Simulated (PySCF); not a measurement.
Isomers of C3H2O. All species are isolated molecules in the gas phase. Strings in code marks are SMILES.

The dipole moment from two functionals at the same geometries (B3LYP-D3(BJ)/def2-TZVP), both in PySCF: PBE-D3(BJ)/def2-TZVP and B3LYP-D3(BJ)/def2-TZVP. B3LYP has the VWN-RPA correlation part, as in Gaussian. 

| species | PBE-D3(BJ)/def2-TZVP (D) | B3LYP-D3(BJ)/def2-TZVP (D) |
|---|---|---|
| `C#CC=O` | 2.82 | 2.95 |
| `C=C=C=O` | 2.32 | 2.51 |
| `O=c1cc1` | 3.98 | 4.23 |

Over these rows, drawn at random from the members with no instability flagged (it was tested for open shells, ions and some series alone), PBE minus B3LYP-D3(BJ): mean -0.20 D, from -0.25 D to -0.14 D.
